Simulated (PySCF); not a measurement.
## Assigning NMR signals

Structure with atom numbers: `[CH3:1][C:2]1=[CH:3][C@@H:4]2[CH:5]=[CH:6][C@@:7]1([F:8])[C@@H:9]2[Cl:10]` (H(Xn): hydrogen on atom n).

Level of theory: GIAO PBE0/pcSseg-1 shieldings, geometry from GFN2-xTB, in PySCF (no relativistic terms, one averaged value for each set of equivalent atoms, one computed conformer, gas phase).

Chemical shifts δ = σref − σ; ¹³C (186.93 ppm), ¹H (31.72 ppm) against TMS, all at this level.

Question: Assign these signals to the numbered atoms. ¹³C{¹H} NMR (computed): δ 160.1 (C), 150.6 (CH), 149.5 (CH), 138.9 (CH), 115.6 (C), 97.3 (CH), 56.2 (CH), 16.6 (CH3).

Answer: 
| δ (ppm) | atoms | environment | reason |
| --- | --- | --- | --- |
| 160.1 | C2 | fully substituted alkene carbon | the olefinic region |
| 150.6 | C6 | alkene CH | an sp2 carbon of a C=C bond |
| 149.5 | C5 | alkene CH | – |
| 138.9 | C3 | alkene CH | – |
| 115.6 | C7 | allylic fully substituted sp3 carbon bonded to F | the inductive effect lowers its shielding |
| 97.3 | C9 | sp3 CH bonded to Cl | deshielded by the electronegative neighbour |
| 56.2 | C4 | allylic sp3 CH | – |
| 16.6 | C1 | allylic methyl carbon | saturated and bonded to C and H only |

C6 and C5 lie closer than the usual error of such a calculation, so a measured spectrum could show them in the other order.

Question: Assign these signals to the numbered atoms. ¹H NMR (600 MHz, computed): δ 7.15 (m, 1H), 6.91 (m, 1H), 6.28 (m, 1H), 4.43 (m, 1H), 3.25 (m, 1H), 2.13 (s, 3H).

Answer: 
7.15 → H(C6), hydrogen on an alkene CH: olefinic region
6.91 → H(C5), hydrogen on an alkene CH
6.28 → H(C3), hydrogen on an alkene CH
4.43 → H(C9), hydrogen on an sp3 CH bonded to Cl: its carbon carries Cl, an electronegative neighbour
3.25 → H(C4), hydrogen on an allylic sp3 CH
2.13 → H(C1), hydrogen on an allylic methyl carbon: allylic position

Carbons that carry Cl, above all several Cl atoms, come out too deshielded, partly because spin–orbit coupling is missing. Splittings by ¹⁹F in the carbon and heteronuclear signals aren't shown, as no couplings were computed. Shifts are as computed. Against solution values, carbons near 30 ppm lie about +3 ppm off and those near 130 ppm about +5 ppm; carbons on Cl a further +6 ppm. Of 1211 compounds with measured shifts, 218 miss one by over three times the rms of a fit or turn the order of signals round; such compounds aren't used in these exercises. Multiplicities follow the n + 1 count of equivalent neighbours, as no J values were calculated; m marks all less simple cases, F and P coupling included.

The PBE0/pcSseg-1 NMR shielding run behind this (18 atoms in its input) needed 72 s on one thread (processor not recorded).
